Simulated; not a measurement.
Sg12+, 94 electrons, occupied as [Hg] 5f(5/2: 6, 7/2: 6) 6p(1/2: 2, 3/2: 0) (not the ground configuration).

Method: Dirac Kohn-Sham, BLYP, spin-unpolarised, spherical densities, finite nucleus; Fermi nuclear charge, rms radius 5.97 fm (estimated from 0.836 A^(1/3) + 0.57 fm); computed with a radial shooting solver on a logarithmic mesh with Libxc functionals.

Energy parts (eV):
part                       energy
total                 -1107673.90
kinetic                1494534.04
electron-nucleus      -2968496.73
Hartree                 383237.78
exchange-correlation    -16948.99

Orbitals (lengths in bohr, moments of r in powers of bohr; <r^-3> diverges for s and p1/2; r(max) is where P^2 peaks):
| orbital | occ. | eigenvalue (eV) | <r^-3> | r(max) | <r> | <1/r> |
|---|---|---|---|---|---|---|
| 1s1/2 | 2 | -165332.6 | - | 0.006081 | 0.01088 | 162.6 |
| 2s1/2 | 2 | -32878.04 | - | 0.03845 | 0.04470 | 42.72 |
| 2p1/2 | 2 | -31948.77 | - | 0.02596 | 0.03522 | 42.99 |
| 2p3/2 | 4 | -23976.09 | 59910 | 0.03692 | 0.04757 | 26.92 |
| 3s1/2 | 2 | -8811.573 | - | 0.1098 | 0.1176 | 15.19 |
| 3p1/2 | 2 | -8366.626 | - | 0.1004 | 0.1092 | 15.16 |
| 3p3/2 | 4 | -6463.400 | 15850 | 0.1218 | 0.1312 | 10.88 |
| 3d3/2 | 4 | -5765.312 | 2861 | 0.09253 | 0.1122 | 10.79 |
| 3d5/2 | 6 | -5418.313 | 1996 | 0.09792 | 0.1184 | 10.08 |
| 4s1/2 | 2 | -2575.099 | - | 0.2431 | 0.2527 | 6.498 |
| 4p1/2 | 2 | -2362.152 | - | 0.2376 | 0.2488 | 6.406 |
| 4p3/2 | 4 | -1831.914 | 4521 | 0.2773 | 0.2897 | 4.945 |
| 4d3/2 | 4 | -1498.305 | 789.5 | 0.2635 | 0.2819 | 4.776 |
| 4d5/2 | 6 | -1407.889 | 532.5 | 0.2741 | 0.2932 | 4.524 |
| 4f5/2 | 6 | -968.7000 | 141.9 | 0.2261 | 0.2735 | 4.301 |
| 4f7/2 | 8 | -942.7372 | 129.9 | 0.2306 | 0.2789 | 4.206 |
| 5s1/2 | 2 | -773.9155 | - | 0.4884 | 0.5055 | 2.987 |
| 5p1/2 | 2 | -681.9736 | - | 0.4951 | 0.5165 | 2.881 |
| 5p3/2 | 4 | -536.1672 | 1238 | 0.5714 | 0.5985 | 2.318 |
| 5d3/2 | 4 | -401.3225 | 192.1 | 0.5962 | 0.6398 | 2.114 |
| 5d5/2 | 6 | -379.7954 | 127.2 | 0.6186 | 0.6650 | 2.013 |
| 6s1/2 | 2 | -274.3893 | - | 0.9743 | 1.020 | 1.360 |
| 6p1/2 | 2 | -241.3711 | - | 1.024 | 1.081 | 1.270 |
| 5f5/2 | 6 | -223.2446 | 24.11 | 0.6839 | 0.7873 | 1.642 |
| 5f7/2 | 6 | -218.9789 | 21.78 | 0.6966 | 0.8023 | 1.607 |
| 6p3/2 | 0 | -207.2789 | 292.5 | 1.182 | 1.240 | 1.065 |

The highest occupied level is 5f7/2 at -218.98 eV. The electron density at the nucleus is 2.053e+07 e/bohr^3.

The calculation behind this took 0.24 s of wall time on one thread (processor not recorded).
